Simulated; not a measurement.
Problem. At V, configuration [Hg] 6p1. All-electron calculation, non-relativistic Kohn-Sham, PBE, spin-polarised, spherical densities, point nucleus; open shells are filled with parallel spins first (spin-orbit coupling, left out, can overturn this in heavy ions); relativity is left out, which matters for an element this heavy. Program: a radial shooting solver on a logarithmic mesh with Libxc functionals. Some entries of the table are withheld. Estimate them.

orbital  occ.  eigenvalue (Ry)  r(max) (bohr)  <r^2> (bohr^2)
1s up       1        -6261.924        0.01182       0.0004233
1s down     1        -6261.922        0.01182       0.0004233
2s up       1        -1067.231        0.06409        0.006544
2s down     1        -1067.231        0.06409        0.006544
2p up       3        -1029.387        0.04965        0.004816
2p down     3        -1029.385        0.04965        0.004816
3s up       1        -261.2426         0.1742         0.03999
3s down     1        -261.2416         0.1742         0.03999
3p up       3        -243.0809         0.1635         0.03664
3p down     3        -243.0796         0.1635         0.03664
3d up       5        -209.1739         0.1280         0.02797
3d down     5        -209.1727         0.1280         0.02797
4s up       1        -62.75908         0.3844          0.1859
4s down     1        -62.75707         0.3844          0.1859
4p up       3        -54.65696         0.3822          0.1886
4p down     3        -54.65478         0.3822          0.1886
4d up       5        -39.64859         0.3718          0.1927
4d down     5        -39.64627         0.3718          0.1926
4f up       7        -19.14831         0.3234          0.1981
4f down     7        -19.14583         0.3234          0.1981
5s up       1        -13.93328         0.8205          0.8647
5s down     1        -13.92702         0.8206          0.8642
5p up       3        -11.07165         0.8562          0.9765
5p down     3        -11.06464         0.8563          0.9752
5d up       5         -6.28028         0.9581           1.371
5d down     5         -6.26702         0.9578           1.362
6s up       1         -3.81683          1.850           4.458
6s down     1         -3.74575          1.841           4.448
6p up       1         -3.06715          2.049             (1)
6p down     0         -2.99318          2.043             (2)
6d up       0              (3)          2.628           9.353
6d down     0              (4)          2.652           9.497
5f up       0         -1.82833          1.646           5.309
5f down     0         -1.77189          1.602           5.255
7s up       0         -1.68973          3.822           16.81
7p up       0         -1.42421          4.250           20.73

Solution. 
(1) 6p up <r^2> (bohr^2): 5.561
(2) 6p down <r^2> (bohr^2): 5.581
(3) 6d up eigenvalue (Ry): -1.96568
(4) 6d down eigenvalue (Ry): -1.90072

Run time: the run behind this took 0.21 s of wall time on one thread (processor not recorded).
